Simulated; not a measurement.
Basis-set extrapolation for CH4B2O (`OB1BC1`) (PBE0-D4/def2-TZVP geometry, frozen core). Multiplicity 1, RHF reference.

```json
{"": "HF", "def2-TZVPP": "-164.452447", "def2-QZVPP": "-164.460190"}
{"": "MP2 correlation", "def2-TZVPP": "-0.606414", "def2-QZVPP": "-0.648985"}
{"": "CCSD(T) correlation", "def2-TZVPP": "-0.658469", "def2-QZVPP": "not run"}
```

Energies in hartree. Use E(X) = E(∞) + A·exp(−7.88·√X) for Hartree–Fock and E(X) = E(∞) + B·X^(−2.97) for correlation, with X = 3 and 4, and add CCSD(T) minus MP2 of the smaller set to the MP2 limit.

**Question.** What is the CCSD(T) energy at the basis-set limit?

**Answer.** HF limit: -164.460190 + (-0.007743) × 0.13774 = -164.46126. MP2 limit: -0.648985 + (-0.042571) × 0.74074 = -0.68052. Higher-order term: -0.658469 − (-0.606414) = -0.05205. Total: -165.19383 hartree, 2.26 eV below CCSD(T)/def2-TZVPP.

Wall-clock times of runs on this molecule (8 atoms): PBE0-D4/def2-TZVPP single point, 1.6 s; PBE0-D4/def2-TZVP vibrational analysis, 60 s. They ran on 2 threads of Arm Neoverse V2. The hosts were shared with other jobs. The program was a development build.
